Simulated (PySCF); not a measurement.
## GeB3H8N3

The system: GeB3H8N3, a molecule; neutral, singlet. The structure, one conformer, was relaxed in the gas phase by PBE0-D3(BJ)/def2-SVP. No frequency run checks that it is a minimum.

SMILES: [GeH3][B]1NBNBN1

```xyz
15

N    -1.181    0.420   -0.196
B    -1.892   -0.548    0.579
N    -1.127   -1.571    1.211
B     0.291   -1.652    1.094
N     0.944   -0.655    0.306
B     0.238    0.398   -0.353
Ge    1.214    1.837   -1.483
H    -1.712    1.150   -0.652
H    -3.094   -0.499    0.690
H    -1.610   -2.266    1.765
H     0.921   -2.529    1.637
H     1.950   -0.706    0.216
H     2.129    2.736   -0.621
H     0.215    2.773   -2.202
H     2.120    1.218   -2.571
```
Atoms count from 1 in this order.

Shieldings: GIAO PBE0/pcSseg-1. Shifts are against computed references at the same level: H TMS (σ 31.27 ppm). Core levels by delta-SCF with SCAN, pcX-2 on the ionised atom and pcseg-1 elsewhere, spin-free X2C; from the vacuum level, for chosen atoms.

(1) Give the NMR and core-level values of the distinct atoms.

(2) By CAM-B3LYP/def2-SVPD (TDDFT singlets, Tamm-Dancoff triplets, ionisation by delta-SCF), where does absorption start, and what does vertical ionisation take?

## Answers

(1) 
| atoms | bonded to | σ (ppm) | δ (ppm) | core level (eV) |
| --- | --- | --- | --- | --- |
| N1 | 2 B + 1 H | 106.3 | - | 1s 404.69 |
| B2 | 2 N + 1 H | 73.6 | - | 1s 195.87 |
| N3 | 2 B + 1 H | 118.9 | - | 1s 404.76 |
| B4 | 2 N + 1 H | 73.7 | - | - |
| N5 | 2 B + 1 H | 109.0 | - | 1s 404.70 |
| B6 | 1 Ge + 2 N | 67.0 | - | 1s 195.74 |
| Ge7 | 1 B + 3 H | 1675.5 | - | - |
| H8 | 1 N | 25.28 | 5.98 | - |
| H9 | 1 B | 26.51 | 4.75 | - |
| H10 | 1 N | 25.50 | 5.77 | - |
| H11 | 1 B | 26.51 | 4.75 | - |
| H12 | 1 N | 25.41 | 5.86 | - |
| H13 H14 H15 | 1 Ge | 27.87 | 3.40 | - |

Values are those of this one static structure, with the three H of a rotating XH3 group averaged; atoms that internal rotation interchanges would show their mean in an NMR spectrum.

The core-hole states of B2, B6 are spin-contaminated (⟨S²⟩ 0.81, 0.80 against 0.75 for a pure doublet), so those values and differences from them are less sure.

(2) The lowest singlet lies at 6.49 eV (f 0.021), the strongest of the first 6 at 7.53 eV (f 0.313), the lowest triplet at 5.66 eV; vertical ionisation takes 10.08 eV.

Shieldings and excitations lack spin-orbit coupling, which matters at and next to atoms heavier than Zn.
